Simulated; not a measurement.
Problem. Charge is removed step by step from the 2s down level of the silver ion Ag3+, starting from [He] 2s(up 1, down 1) 2p6 3s2 3p6 3d10 4s2 4p6 4d8. Code: a radial shooting solver on a logarithmic mesh with Libxc functionals. Model: scalar-relativistic Kohn-Sham, PBE, spin-polarised, spherical densities, point nucleus; open shells are filled with parallel spins first (spin-orbit coupling, left out, can overturn this in heavy ions). At the starting occupation the eigenvalue is -3769.0 eV. Estimate the energy to remove one whole electron from this level, the eigenvalue at the end, and how far E(n) bends from a straight line.

Solution. Delta-SCF 3818.4 eV; final eigenvalue -3873.0 eV; the deviation from the straight line is -13.022 eV at 0.5 electron removed, the largest on the grid computed. Slater's transition state (half an electron removed) gives 3820.8 eV. Integrating minus the eigenvalue over the occupation (Janak's theorem) gives 3820.9 eV. In this scalar-relativistic scheme the density is built from large components alone, so the theorem holds only approximately. The mean slope of the eigenvalue, de/dn, is 104 eV per electron.

Time and hardware: 5 timed runs behind this took 0.19 to 0.21 s of wall time each (median 0.2 s), on one thread (processor not recorded).
